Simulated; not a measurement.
A set of 12 reactions (group exchange), with CCSD(T)/CBS values in kJ/mol:

```csv
reaction,ΔE
`F[SiH](F)C[SiH3]` + `[AlH]1[SiH2][S]1` → `[SiH3][SiH]1[AlH][S]1` + `C[SiH](F)F`,-11.5
`N[SiH2]/C=C/[SiH3]` + CH₄ → `C[SiH2]/C=C/[SiH3]` + NH₃,53.6
`[SiH3][O][InH][Cl]` + `C/C=C/CO` → `OC/C=C/[SiH3]` + `C[O][InH][Cl]`,173.4
`OCC1OCCCO1` + `OC(F)F` → `OCC(O)(F)F` + `C1COCOC1`,-4.6
`[F][GeH2][S][GeH3]` + `CCC#N` → `C[CH]([GeH3])C#N` + `[F][GeH2][SH]`,66.5
`SC[SiH2]I` + CH₄ → `CC[SiH2]I` + H₂S,0.8
`CCC[O][AlH2]` + `CSC` → `CCCCSC` + `[OH][AlH2]`,-52.2
`OB(S)O[SiH3]` + `CC` → `CCB(S)O[SiH3]` + H₂O,112.8
`FC(F)=CC=C(F)F` + `F/C=C/F` → `F/C=C(/F)C=C(F)F` + `C=C(F)F`,-6.2
`CB[Se]C` + `[AlH2][SH]` → `CB[Se][AlH][SH]` + CH₄,-173.9
`OC(Br)[SiH2]F` + SiH₄ → `OC([SiH3])Br` + `F[SiH3]`,4.2
`[CH3][Ga]([Cl])[SeH]` + `C#CF` → `FC#C[SeH]` + `[CH3][GaH][Cl]`,163.1
```

Computed with an electronic-structure code on PBE0-D4/def2-TZVP structures; ΔE is electronic, products minus reactants. CCSD(T)/CBS is the MP2 limit (def2-TZVPP, def2-QZVPP) plus CCSD(T) − MP2 in def2-TZVPP, frozen cores. This one scheme is used for every species. Double bonds are as drawn, so ΔE can hold a change between cis and trans. DFT in def2-TZVPP. def2 core potentials past Kr. For Br, Ga, Ge, I, In, Se outer-core shells are correlated without core-valence functions, which leaves a few kJ/mol of doubt a bond. Scalar relativity is left out up to krypton. Each species was taken in one conformer, which may not be the lowest. Close contacts that the SMILES don't draw, and that count in the energies: H···Al 1.94 Å in `CB[Se][AlH][SH]`.

(1) Give the mean, mean absolute and largest difference (level minus CCSD(T)/CBS, kJ/mol) for: r2SCAN-D4, PBE0-D4, ωB97X-V, B2PLYP, PBE, r2SCAN, PBE0, HF/def2-TZVPP, MP2/def2-TZVPP, SCS-MP2/def2-TZVPP, HF/def2-QZVPP, MP2/def2-QZVPP, HF/CBS(def2), MP2/CBS(def2). (Estimate.)

The largest T1 diagnostic in the set is 0.016, for `C[O][InH][Cl]` (customary mark 0.02).

CCSD(T)/CBS is a level of theory with its own doubt, and the functionals carry their triple-zeta basis error, so these figures describe this set and don't rank the functionals.

## Answers

(1) Computed: 
```
             level  mean  mean absolute  largest
         r2SCAN-D4  -0.4            4.8     10.0
           PBE0-D4  -1.5            4.1     -9.4
           ωB97X-V   0.7            4.7    -11.1
            B2PLYP   2.3            4.6     12.9
               PBE  -2.2            7.2    -19.4
            r2SCAN  -0.1            5.1     12.0
              PBE0  -0.8            5.3    -10.1
     HF/def2-TZVPP   8.8           11.2     28.1
    MP2/def2-TZVPP   0.1            2.7      6.3
SCS-MP2/def2-TZVPP   1.7            3.6      8.3
     HF/def2-QZVPP   9.0           11.6     28.6
    MP2/def2-QZVPP   0.2            2.9      7.6
      HF/CBS(def2)   9.0           11.7     28.7
     MP2/CBS(def2)   0.1            3.6     -9.0
```

Wall-clock times of runs on species here (3 to 18 atoms): PBE0-D4/def2-TZVPP single point (46 runs), 0.2 to 7 s each on 2 to 8 threads, plus one NVIDIA H100 GPU for 4 of the runs; r2SCAN-D4/def2-TZVPP single point (46 runs), 0.45 to 9.5 s each on 2 to 8 threads, plus one NVIDIA H100 GPU for 4 of the runs; CCSD(T)/def2-QZVPP single point (10 runs), 1.4 s to 4.8 min each on 2 threads, plus one NVIDIA H100 GPU for one of the runs; MP2/def2-QZVPP single point (36 runs), 2.9 to 44 s each on 2 to 8 threads, plus one NVIDIA H100 GPU for 4 of the runs; CCSD(T)/def2-TZVPP single point (46 runs), 0.3 s to 14 min each on 2 to 8 threads, plus one NVIDIA H100 GPU for 5 of the runs; PBE0-D4/def2-TZVP vibrational analysis (37 runs), 0.8 s to 4.1 min each on 2 to 8 threads. They ran on various AMD EPYC, Arm Neoverse and Intel Xeon processors (where recorded). Some hosts and some GPUs were shared with other jobs. The program was a development build.
